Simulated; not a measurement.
A set of 12 reactions (group exchange), with CCSD(T)/CBS values in kJ/mol:

| reaction | ΔE |
| --- | --- |
| `[NH2][Zr]([F])([F])[F]` + CH₄ → `[CH3][Zr]([NH2])([F])[F]` + H–F | 217.8 |
| `O[SiH]([SiH3])[GeH3]` + `BC[SiH2]Cl` → `BC([SiH3])[SiH2]Cl` + `O[SiH2][GeH3]` | -17.3 |
| `CNB[SiH3]` + `CC(F)[SiH3]` → `CC(F)[SiH2][SiH3]` + `BNC` | -16.4 |
| `C[Se][GeH2][BH][InH2]` + `CC` → `[CH3][GeH2][Se]C` + `C[BH][InH2]` | 6.0 |
| `[F][GeH2][CH2][SiH3]` + BH₃ → `[BH2][GeH2][CH2][SiH3]` + H–F | 65.1 |
| `C=NBI` + `C[SiH3]` → `C=NBC[SiH3]` + HI | 58.9 |
| `NB(O)[SeH]` + `COCO` → `COC(O)[SeH]` + `NBO` | 91.5 |
| `C[Se][AlH2]` + `C=NC` → `C/N=C\[Se][AlH2]` + CH₄ | -27.5 |
| `C[C@H](F)[Si@H](F)Cl` + `CC1CO1` → `CC1(C)CO1` + `FC[SiH](F)Cl` | -6.3 |
| `BB(C)CCl` + CH₄ → `BB(C)CC` + HCl | -5.5 |
| `C[SiH2]N[SiH](O)O` + `C[SiH2]Cl` → `C[SiH2][SiH](C)Cl` + `N[SiH](O)O` | 61.1 |
| `[SiH3][SiH2][SiH2][GeH2][SiH2][GeH3]` + GeH₄ → `[GeH3][SiH2][GeH2][GeH3]` + `[SiH3][SiH2][SiH3]` | -3.3 |

Isolated molecules relaxed with PBE0-D4/def2-TZVP; ΔE leaves out vibrations. CBS: MP2 limit from def2 TZ/QZ plus the TZ coupled-cluster correction, frozen cores. This one scheme is used for every species. Functionals use def2-TZVPP. B3LYP here is the variant with VWN-RPA as its local correlation; programs differ in this. Elements past krypton have def2 core potentials. For Ge, I, In, Se, Zr outer-core shells are correlated without core-valence functions, which leaves a few kJ/mol of doubt a bond. Scalar relativity is left out up to krypton. Each species was taken in one conformer, which may not be the lowest. Close contacts that the SMILES don't draw, and that count in the energies: In···Se 2.97 Å in `C[Se][GeH2][BH][InH2]`.

Problem. Give the mean, mean absolute and largest difference (level minus CCSD(T)/CBS, kJ/mol) for: r2SCAN-D4, ωB97X-V, r2SCAN, PBE0, B3LYP, HF/def2-TZVPP, SCS-MP2/def2-TZVPP, CCSD/def2-TZVPP, CCSD(T)/def2-TZVPP, HF/def2-QZVPP, MP2/def2-QZVPP, SCS-MP2/def2-QZVPP, HF/CBS(def2), CCSD/CBS(def2). (Estimate.)

Solution. The program gave:
| level | mean | mean absolute | largest |
| --- | --- | --- | --- |
| r2SCAN-D4 | 0.6 | 6.0 | 16.3 |
| ωB97X-V | 1.6 | 5.7 | 16.7 |
| r2SCAN | 0.7 | 6.4 | 17.3 |
| PBE0 | -0.9 | 5.2 | -14.5 |
| B3LYP | 1.3 | 9.1 | -26.7 |
| HF/def2-TZVPP | 5.7 | 14.8 | 39.3 |
| SCS-MP2/def2-TZVPP | 1.1 | 5.6 | 16.1 |
| CCSD/def2-TZVPP | 0.0 | 4.3 | -13.3 |
| CCSD(T)/def2-TZVPP | -0.4 | 2.2 | -8.6 |
| HF/def2-QZVPP | 5.9 | 15.2 | 41.8 |
| MP2/def2-QZVPP | -0.2 | 3.6 | -8.1 |
| SCS-MP2/def2-QZVPP | 1.3 | 5.2 | 14.9 |
| HF/CBS(def2) | 5.9 | 15.2 | 42.1 |
| CCSD/CBS(def2) | 0.4 | 2.2 | 5.4 |

The largest T1 diagnostic in the set is 0.017, for `[NH2][Zr]([F])([F])[F]` (customary mark 0.02).

CCSD(T)/CBS is a level of theory with its own doubt, and the functionals carry their triple-zeta basis error, so these figures describe this set and don't rank the functionals.

Wall times of runs on species here (2 to 20 atoms): PBE0-D4/def2-TZVPP single point (45 runs), 0.15 to 13 s each on 2 to 6 threads, plus one NVIDIA H100 GPU for 5 of the runs; CCSD(T)/def2-QZVPP single point (11 runs), 0.75 s to 4.8 min each on 2 threads, plus one NVIDIA H100 GPU for 4 of the runs; PBE0-D4/def2-TZVP relaxation (45 runs), 0.65 s to 2.7 min each on 2 to 6 threads, plus one NVIDIA H100 GPU for 5 of the runs; PBE0-D4/def2-TZVP vibrational analysis (31 runs), 1.2 s to 7.1 min each on 2 to 4 threads, plus one NVIDIA H100 GPU for 2 of the runs. They ran on various AMD EPYC, Arm Neoverse and Intel Xeon processors (where recorded). Some hosts and some GPUs were shared, so the times are rough. The program was a development build.
